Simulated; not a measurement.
Values are calculated unless marked as measured or tabulated.
All-electron atom: the thallium ion Tl3+ in [Kr] 4d10 4f14 5s2 5p5 5d10 6s1 (not the ground configuration).

Code: a radial shooting solver on a logarithmic mesh with Libxc functionals. Model: Dirac Kohn-Sham, LDA (Slater exchange, Perdew-Wang correlation), spin-unpolarised, spherical densities, point nucleus; open shells fill j = l - 1/2 first.

Energy parts (hartree):
total: -20273.2746
kinetic: 23496.0873
electron-nucleus: -51146.0723
Hartree: 7746.2417
exchange-correlation: -369.5312

Orbitals (lengths in bohr, moments of r in powers of bohr; r(90%) holds 90 % of the orbital's charge):
\begin{tabular}{lrrrr}
orbital & occ. & eigenvalue (hartree) & r(90%) & <1/r> \\ \hline
1s1/2 & 2 & -3140.625 & 0.0299 & 99.47 \\
2s1/2 & 2 & -559.8704 & 0.107 & 24.54 \\
2p1/2 & 2 & -537.5678 & 0.0934 & 24.48 \\
2p3/2 & 4 & -461.7204 & 0.105 & 19.68 \\
3s1/2 & 2 & -134.6333 & 0.261 & 8.997 \\
3p1/2 & 2 & -124.5680 & 0.252 & 8.910 \\
3p3/2 & 4 & -107.7092 & 0.275 & 7.654 \\
3d3/2 & 4 & -91.06976 & 0.248 & 7.556 \\
3d5/2 & 6 & -87.46727 & 0.255 & 7.275 \\
4s1/2 & 2 & -31.06532 & 0.562 & 3.820 \\
4p1/2 & 2 & -26.73242 & 0.571 & 3.710 \\
4p3/2 & 4 & -22.62348 & 0.620 & 3.273 \\
4d3/2 & 4 & -15.54496 & 0.646 & 3.076 \\
4d5/2 & 6 & -14.77823 & 0.663 & 2.976 \\
4f5/2 & 6 & -5.62787 & 0.739 & 2.628 \\
4f7/2 & 8 & -5.45836 & 0.749 & 2.589 \\
5s1/2 & 2 & -6.11596 & 1.24 & 1.584 \\
5p1/2 & 2 & -4.64621 & 1.35 & 1.462 \\
5p3/2 & 3 & -3.87914 & 1.48 & 1.303 \\
5d3/2 & 4 & -1.84568 & 1.93 & 1.023 \\
5d5/2 & 6 & -1.75439 & 1.99 & 0.9868 \\
6s1/2 & 1 & -1.37325 & 3.02 & 0.6075 \\
\end{tabular}

The highest occupied level is 6s1/2 at -37.368 eV. Summed over all electrons, <r^2> = 40.04 bohr^2, which gives a Langevin (diamagnetic) susceptibility term of -31.7 x 10^-6 cm^3/mol. The density falls to 0.001 e/bohr^3 at r = 3.42 bohr.

The calculation behind this took 0.15 s on one thread (processor not recorded).
